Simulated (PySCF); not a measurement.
# Static response to an electric field

Species: Cu(py)Ph, C11H10CuN (singlet state).
Structure used (PBE0-D3(BJ)/def2-SVP), in Å, numbered top down from 1:
```
atom  x, y, z in Å
Cu1   -0.0279    0.0014    0.0148
N2    -0.0131   -0.0189    1.9591
C3    -0.0961   -1.1754    2.6313
C4    -0.0758   -1.2347    4.0196
C5     0.0363   -0.0481    4.7400
C6     0.1225    1.1535    4.0412
C7     0.0935    1.1234    2.6522
H8    -0.1814   -2.0821    2.0272
H9    -0.1459   -2.2008    4.5222
H10    0.0560   -0.0595    5.8323
H11    0.2113    2.1088    4.5613
H12    0.1575    2.0426    2.0646
C13   -0.0288    0.0195   -1.8798
C14   -1.2139   -0.1092   -2.6308
C15   -1.2186   -0.0981   -4.0271
C16   -0.0231    0.0450   -4.7300
C17    1.1697    0.1756   -4.0200
C18    1.1595    0.1616   -2.6238
H19   -2.1752   -0.2227   -2.1176
H20   -2.1625   -0.2013   -4.5714
H21   -0.0210    0.0547   -5.8235
H22    2.1157    0.2886   -4.5587
H23    2.1188    0.2659   -2.1050
```

Level: CAM-B3LYP/def2-SVPD (PySCF), static field, nuclei fixed, core orbitals frozen in the response. The polarisability tensor in these axes (au):

```
x   126.91   6.51   0.94
y     6.51 126.05  -0.99
z     0.94  -0.99 226.72
```

Q: Diagonalise the tensor; give its mean and Δα, where Δα² is half the sum of the squared differences of the eigenvalues.

A: Principal values 119.94, 133.00 and 226.74 au; mean 159.89 au = 23.69 Å³ = 26.36 × 10⁻⁴⁰ C²·m²/J; Δα = 100.91 au (63 % of the mean).

Q: What is the dipole moment, and where does it point?

A: (0.08, -0.10, 9.53) D, 9.53 D in size, pointing from the negative to the positive side. Measured along this direction, the outermost atoms are H21 at the negative end and H10 at the positive end.

Q: Find the Langevin capture rate constant for NH4+ (18.034 u) meeting this molecule (219.011 u), k = 2.342 × 10⁻⁹ cm³/s × √(α in Å³ / reduced mass in u).

A: The reduced mass is 16.66 u, so k = 2.79 × 10⁻⁹ cm³/s. The formula leaves out the permanent dipole, which adds to the capture rate.

Q: How large is μ²/3kT at 400 K beside α?

A: In Gaussian units μ²/3kT = 548.04 Å³ against 23.69 Å³, a ratio of 23.13; the Debye molar polarisation (4π/3)N_A(α + μ²/3kT) is 1442.2 cm³/mol, leaving out the vibrational part.

Q: What would n − 1 = 2πNα be for an ideal gas of these molecules at 400 K and 1 atm, electronic part alone?

A: N = p/kT = 1.8347 × 10¹⁹ cm⁻³, so n − 1 = 2π × N × 23.69 × 10⁻²⁴ cm³ = 2731 × 10⁻⁶ at long wavelengths, for an ideal gas.

Q: Form Σ f/ω² (atomic units) for the 15 lowest TDDFT singlets, given as eV and f, and set it beside the mean polarisability, which is this sum over all singlets: 3.40, 0.0014; 4.05, 0.0044; 4.22, 0.0000; 4.61, 0.0000; 4.62, 0.0001; 4.64, 0.0604; 4.83, 0.0001; 4.91, 0.0001; 4.97, 0.0003; 5.08, 0.0488; 5.22, 0.2258; 5.27, 0.0070; 5.28, 0.0020; 5.31, 0.0374; 5.38, 0.0047.

A: They add up to 11.26 au, 7.0 % of the 159.89 au; the largest single term is 6.14 au, from the state at 5.22 eV. Terms in order: 0.09, 0.20, 0.00, 0.00, 0.00, 2.07, 0.00, 0.00, 0.01, 1.40, 6.14, 0.19, 0.05, 0.98, 0.12 au. Higher excitations give the rest. The strengths listed sum to 0.392.

Q: What depolarisation ratio follows for Rayleigh scattering of linearly polarised light, taking the static tensor?

A: ρ = 3Δα²/(45ᾱ² + 4Δα²) = 30548.2/(1150448 + 40730.9) = 0.0256.

Geometry: PBE0-D3(BJ)/def2-SVP; no solvent, vibrations or thermal averaging.

The TDDFT CAM-B3LYP/def2-SVPD run behind this (23 atoms in its input) needed 3.7 min of wall time on 2 threads of Intel Xeon Platinum 8259CL, with a peak memory of 3.2 GiB. The host was shared with other jobs, which can slow a run.
